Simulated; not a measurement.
Single points on Al(NMe3)2H3 (C₆H₂₁AlN₂).

```yaml
crystal:
  periodic: [false, false, false]
  atoms:
    - {symbol: Al, position_ang: [-0.000628, 0.000101, 0.000221]}
    - {symbol: N, position_ang: [-0.005293, 0.003523, 2.224350]}
    - {symbol: C, position_ang: [0.686923, 1.218059, 2.679432]}
    - {symbol: C, position_ang: [-1.403991, -0.002623, 2.677027]}
    - {symbol: C, position_ang: [0.698701, -1.202853, 2.683037]}
    - {symbol: H, position_ang: [0.722120, 1.277599, 3.792797]}
    - {symbol: H, position_ang: [0.161061, 2.107750, 2.282580]}
    - {symbol: H, position_ang: [1.719897, 1.220027, 2.280985]}
    - {symbol: H, position_ang: [-1.921313, 0.889654, 2.274571]}
    - {symbol: H, position_ang: [-1.910831, -0.904204, 2.282250]}
    - {symbol: H, position_ang: [-1.475219, 0.001899, 3.790252]}
    - {symbol: H, position_ang: [0.185238, -2.098731, 2.283642]}
    - {symbol: H, position_ang: [1.733506, -1.192691, 2.289738]}
    - {symbol: H, position_ang: [0.728735, -1.262064, 3.796571]}
    - {symbol: N, position_ang: [0.004959, -0.003466, -2.224006]}
    - {symbol: C, position_ang: [0.731231, 1.190770, -2.679759]}
    - {symbol: C, position_ang: [0.678711, -1.229479, -2.676055]}
    - {symbol: C, position_ang: [-1.391249, 0.026037, -2.683427]}
    - {symbol: H, position_ang: [0.767004, 1.248632, -3.793226]}
    - {symbol: H, position_ang: [1.764046, 1.163444, -2.282109]}
    - {symbol: H, position_ang: [0.231163, 2.095444, -2.283266]}
    - {symbol: H, position_ang: [1.709859, -1.248844, -2.273418]}
    - {symbol: H, position_ang: [0.136334, -2.110379, -2.281862]}
    - {symbol: H, position_ang: [0.717496, -1.289152, -3.789322]}
    - {symbol: H, position_ang: [-1.925535, -0.857463, -2.283837]}
    - {symbol: H, position_ang: [-1.885021, 0.936054, -2.291508]}
    - {symbol: H, position_ang: [-1.456522, 0.022619, -3.797052]}
    - {symbol: H, position_ang: [1.635945, -0.014001, 0.004265]}
    - {symbol: H, position_ang: [-0.806437, 1.424629, -0.003620]}
    - {symbol: H, position_ang: [-0.830892, -1.410271, 0.000760]}
basis:
  gaussian: {orbitals: def2-SVP, initial_orbitals: start.molden}
hamiltonian: {xc: pbe0, dispersion: d4}
scf: {omitted_lower_state_checks: [starts]}
output: {orbitals: {seedname: orbitals}}
```

The file start.molden holds the orbitals of an earlier run on this structure, at another level or in another basis.

```sh
$ dft run in.yaml --threads 4 --pin off --events-out ev --progress --plain --max-ram 6963MiB
```

Output, abridged:

```
Functional definition: PBE0
2736 factors; their error is unknown
mean field evaluation 1: about -16117.8626 eV, gradient 8.5e0 eV
mean field evaluation 2: about -16118.0587 eV, gradient 1.4e-1 eV
mean field evaluation 4: about -16118.0995 eV, gradient 4.7e-4 eV
mean field -16118.09949122 eV, -592.3292310621 hartree, gradient 1.1e-5 eV, S^2 0.000000; 0 other end points of the search recorded, 0 dependent functions left out
reference -16118.09953097 eV, -592.3292325230 hartree; 42, 42 occupied and 193, 193 virtual orbitals, 2736 factors
Total energy: -16118.74512543 eV, -592.3529576815 hartree
Checks for a lower state left out: starts
```

Hardware: 4 threads of Arm Neoverse V2 on a shared host. Wall time 7.5 s, peak host memory 1.1 GiB.

As the first input, with `correlation: {method: mp2}` and without the key `hamiltonian` (abridged; 6.5 s):

```
Functional definition: HF
mean field -16052.10462990 eV, -589.9039646416 hartree, gradient 1.2e-6 eV, S^2 0.000000
13 core orbitals not correlated: weight in the atoms' cores, before any rotation towards them, 1.000 or more for the frozen orbitals, at most 0.000 for the correlated occupied ones
second order -36.15492200 eV of doubles, -0.00000000 eV of singles
Total energy: -16088.25955190 eV, -591.2326335183 hartree
Checks for a lower state left out: starts
```

The first input with `gaussian: {orbitals: def2-TZVP, initial_orbitals: start.molden}`, `hamiltonian: {xc: r2scan, dispersion: d4}` (abridged; 16 s):

```
Functional definition: r2SCAN
mean field -16138.79012478 eV, -593.0895978209 hartree, gradient 1.0e-5 eV, S^2 0.000000
Total energy: -16139.00183585 eV, -593.0973780593 hartree
Checks for a lower state left out: starts
```

As the first input, with `gaussian: {orbitals: def2-TZVP, initial_orbitals: start.molden}`, `output: {forces: true, orbitals: {seedname: orbitals}}` (abridged; 23 s):

```
Functional definition: PBE0
mean field -16130.53653390 eV, -592.7862839505 hartree, gradient 1.3e-5 eV, S^2 0.000000
Total energy: -16131.18217747 eV, -592.8100109141 hartree
Atom 0 force     0.000483     0.000337     0.000266 eV/Å
Atom 1 force    -0.000222    -0.000115     0.062957 eV/Å
Atom 2 force     0.073143     0.129260     0.050311 eV/Å
Atom 3 force    -0.148016    -0.000423     0.049707 eV/Å
Atom 4 force     0.074420    -0.128212     0.050609 eV/Å
Atom 5 force    -0.031732    -0.054943    -0.535077 eV/Å
Atom 6 force     0.229372    -0.454218     0.189498 eV/Å
Atom 7 force    -0.506471    -0.036109     0.190704 eV/Å
Atom 8 force     0.283656    -0.419802     0.192831 eV/Å
Atom 9 force     0.278354     0.426299     0.188868 eV/Å
Atom 10 force     0.064937    -0.001885    -0.535101 eV/Å
Atom 11 force     0.221525     0.456481     0.191052 eV/Å
Atom 12 force    -0.508822     0.028861     0.187821 eV/Å
Atom 13 force    -0.029733     0.054405    -0.535227 eV/Å
Atom 14 force     0.000062    -0.000402    -0.057212 eV/Å
Atom 15 force     0.075737     0.125501    -0.054673 eV/Å
Atom 16 force     0.070754    -0.128989    -0.053974 eV/Å
Atom 17 force    -0.145995     0.003480    -0.055084 eV/Å
Atom 18 force    -0.031878    -0.051966     0.535604 eV/Å
Atom 19 force    -0.508714    -0.020964    -0.188925 eV/Å
Atom 20 force     0.214193    -0.460618    -0.188614 eV/Å
Atom 21 force    -0.505128     0.045018    -0.191806 eV/Å
Atom 22 force     0.237350     0.450910    -0.187352 eV/Å
Atom 23 force    -0.032066     0.053580     0.535389 eV/Å
Atom 24 force     0.292219     0.414910    -0.190203 eV/Å
Atom 25 force     0.272714    -0.430742    -0.186080 eV/Å
Atom 26 force     0.060003     0.000754     0.535872 eV/Å
Atom 27 force    -0.164423     0.001485    -0.001108 eV/Å
Atom 28 force     0.080957    -0.143291    -0.000286 eV/Å
Atom 29 force     0.083320     0.141396    -0.000770 eV/Å
Dipole moment:     0.000148    -0.000068    -0.000563 e Å
Checks for a lower state left out: starts
```

First input, but with `gaussian: {orbitals: def2-TZVP, initial_orbitals: start.molden}`, `hamiltonian: {xc: pbe, dispersion: d4}` (abridged; 8.5 s):

```
Functional definition: PBE
mean field -16128.22660330 eV, -592.7013955668 hartree, gradient 1.9e-5 eV, S^2 0.000000
Total energy: -16128.98491107 eV, -592.7292628631 hartree
Checks for a lower state left out: starts
```

Geometry: PBE-D4/def2-SVP.

Correlated methods freeze 13 core orbitals.
